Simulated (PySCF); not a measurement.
Compound: C5H12Si2.
SMILES: `CC#CC[SiH2][SiH2]C`

Theory: TDDFT PBE0/def2-SVPD, vertical, gas phase, core orbitals frozen in the response in PySCF. Geometry: GFN2-xTB, one conformer, isolated molecule. Torsions of this conformer, `[CH3:1][C:2]#[C:3][CH2:4][SiH2:5][SiH2:6][CH3:7]`: C3–C4–Si5–Si6 64°, C4–Si5–Si6–C7 -66°.

| state | E (eV) | E (kJ/mol) | λ (nm) | f | main configurations (H = HOMO, L = LUMO) |
| --- | --- | --- | --- | --- | --- |
| S1 | 5.93 | 572 | 209.2 | 0.0049 | H→L (97%) |
| S2 | 6.14 | 592 | 202.0 | 0.018 | H→L+1 (90%) |
| S3 | 6.27 | 605 | 197.9 | 0.0031 | H-1→L (92%) |
| S4 | 6.41 | 618 | 193.4 | 0.0018 | H-1→L+1 (38%), H→L+3 (17%), H→L+6 (8%) |
| S5 | 6.49 | 627 | 190.9 | 0.0042 | H-1→L+1 (40%), H→L+3 (17%), H→L+2 (14%) |
| S6 | 6.66 | 643 | 186.1 | 0.042 | H→L+2 (39%), H→L+3 (19%) |
| S7 | 6.79 | 655 | 182.5 | 0.010 | H-1→L+2 (29%), H-1→L+1 (13%), H-1→L+3 (11%) |
| S8 | 6.85 | 661 | 180.9 | 0.0043 | H→L+4 (45%), H-1→L+3 (9%), H-1→L+2 (8%) |

Triplets, Tamm–Dancoff:

```
state  E (eV)  λ (nm)   main configurations (H = HOMO, L = LUMO)
   T1    5.35   231.9      H→L+8 (14%), H→L+2 (14%), H→L+1 (10%)
   T2    5.66   219.0                                  H→L (75%)
   T3    5.79   214.1  H→L+1 (21%), H-1→L+5 (12%), H-1→L+6 (10%)
```

The lowest singlet comes at 209 nm (572 kJ/mol) in the ultraviolet; it is very weak; its leading configuration is HOMO→LUMO (97%). The strongest level in the table is S6 at 6.66 eV (186 nm, f = 0.042). Löwdin shares by element: HOMO carbon 75% or more, silicon 7% or more (atoms not listed hold the other 18%); LUMO silicon 39%, carbon 16% or more (atoms not listed hold the other 45%). The listed states span 0.93 eV, and the widest gap between neighbours is 0.21 eV (S1 to S2). Weighted by f, the mean energy of these states is 6.51 eV. Orbital energies (eV): HOMO-3 -9.00, HOMO-2 -8.21, HOMO-1 -7.28, HOMO -6.96, LUMO 0.06, LUMO+1 0.17, LUMO+2 0.75. Singlets were solved by full linear response, triplets in the Tamm–Dancoff approximation.

Time: 60 s of wall time; peak memory 0.96 GiB. Hardware: an Arm Neoverse V1 with one thread, on a shared host.
